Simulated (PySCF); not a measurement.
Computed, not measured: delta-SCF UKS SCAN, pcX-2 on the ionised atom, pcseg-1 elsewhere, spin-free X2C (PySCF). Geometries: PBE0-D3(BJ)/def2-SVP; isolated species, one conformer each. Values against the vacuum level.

(1) Order these sites by rising C 1s binding energy.
A. C4 in `[NH2:1][CH2:2][C@H:3]1[CH:4]=[N:5]1`
B. C1 in `[CH2:1]=[CH:2][O:3][SiH2:4][Br:5]`
C. C6 in `[CH:1]#[C:2][C:3](=[O:4])[N:5]([CH3:6])[CH3:7]`
D. C2 in `[CH3:1][CH2:2][CH2:3][C:4]#[N:5]`
E. C4 in `[NH2:1][C:2](=[S:3])[CH2:4][F:5]`

(2) Order these sites by rising N 1s binding energy.
A. Nitrogen in `C#CC(=O)N(C)C`
B. Nitrogen in `NC(=S)CF`
C. N1 in `[NH2:1][CH2:2][C@H:3]1[CH:4]=[N:5]1`

Answers

(1) B (290.25 eV), D (291.43 eV), C (292.09 eV), A (292.34 eV), E (293.76 eV).

From the lowest up, the atoms are bonded to: C (double bond) and 2 H (290.25); 2 C and 2 H (291.43); N and 3 H (292.09); N (double bond), C and H (292.34); F, C and 2 H (293.76).

(2) C (404.98 eV), A (405.87 eV), B (406.54 eV).

The highest is bonded to C and 2 H, the lowest to C and 2 H; the range is 1.56 eV.

1 of these hole states is spin-contaminated (⟨S²⟩ 1.00, against 0.75; counted from 0.85) and less certain.

Run times: 5 timed runs behind this (inputs of 9 to 14 atoms) took 26 to 45 s of wall time each (median 30 s), on one thread of Arm Neoverse V1 (where recorded). Some hosts were shared with other jobs.
